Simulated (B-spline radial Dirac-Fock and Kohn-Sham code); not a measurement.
**EELS cross sections of the Fr P1 (6s) edge**

System: atomic francium, [Rn] 7s1. The computed values come from an atomic code on a B-spline grid: the first Born approximation with generalised oscillator strengths from a Dirac-Hartree-Slater potential (longitudinal and transverse terms; continuum final states only, so no white lines or fine structure). The edge is taken at 32.16 eV (orbital energy of the model).

Edge shape dσ/dE in barn per eV:

```
E − edge (eV)  60 kV, 20 mrad  60 kV, 100 mrad  120 kV, 10 mrad
            1            7180             8070             3350
            3            5730             7000             2520
            6            4440             6750             1750
           10            2330             3270              951
           15            1460             2130              568
           20            1010             1600              371
           30             548             1090              180
           40             310              816             98.0
           50             183              629             58.9
           65            91.2              438             32.1
           80            51.4              313             20.1
          100            28.1              214             12.4
          125            15.9              147             7.84
          150            10.2              109             5.38
          200            5.27             64.0             2.91
          250            3.15             41.2             1.76
          300            2.03             28.3             1.14
```

For the first setting the maximum lies 1 eV above the edge. The intensity 300 eV above the edge is 0.028 % of the maximum.
